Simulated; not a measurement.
The numbers below are computed, except where a source is named.
All-electron atom: Th33+ in [Kr] 4d10 4f11.

Code: a radial shooting solver on a logarithmic mesh with Libxc functionals. Model: Dirac Kohn-Sham, BLYP, spin-unpolarised, spherical densities, finite nucleus; open shells fill j = l - 1/2 first; Fermi nuclear charge, rms radius 5.7848 fm.

Energy parts (eV):
total: -706966.56
kinetic: 857238.78
electron-nucleus: -1753490.41
Hartree: 200682.84
exchange-correlation: -11397.78

Orbitals (lengths in bohr, moments of r in powers of bohr):
| orbital | occ. | eigenvalue (eV) | <r> | small-component weight |
|---|---|---|---|---|
| 1s1/2 | 2 | -110761.3 | 0.01411 | 1.21e-01 |
| 2s1/2 | 2 | -21389.24 | 0.05845 | 2.84e-02 |
| 2p1/2 | 2 | -20671.50 | 0.04744 | 2.86e-02 |
| 2p3/2 | 4 | -17234.97 | 0.05738 | 2.44e-02 |
| 3s1/2 | 2 | -6138.962 | 0.1518 | 9.75e-03 |
| 3p1/2 | 2 | -5809.433 | 0.1427 | 9.72e-03 |
| 3p3/2 | 4 | -5018.556 | 0.1605 | 8.49e-03 |
| 3d3/2 | 4 | -4486.940 | 0.1385 | 8.38e-03 |
| 3d5/2 | 6 | -4324.187 | 0.1438 | 8.06e-03 |
| 4s1/2 | 2 | -2273.197 | 0.3254 | 3.65e-03 |
| 4p1/2 | 2 | -2124.450 | 0.3230 | 3.56e-03 |
| 4p3/2 | 4 | -1909.205 | 0.3555 | 3.12e-03 |
| 4d3/2 | 4 | -1669.476 | 0.3493 | 2.93e-03 |
| 4d5/2 | 6 | -1628.176 | 0.3586 | 2.83e-03 |
| 4f5/2 | 6 | -1317.498 | 0.3389 | 2.53e-03 |
| 4f7/2 | 5 | -1306.197 | 0.3432 | 2.48e-03 |

The highest occupied level is 4f7/2 at -1306.2 eV. Summed over all electrons, <r^2> = 4.451 bohr^2, which gives a Langevin (diamagnetic) susceptibility term of -3.53 x 10^-6 cm^3/mol. The electron density at the nucleus is 5.208e+06 e/bohr^3.

Timing: the run behind this needed 0.12 s of wall time on one thread (processor not recorded).
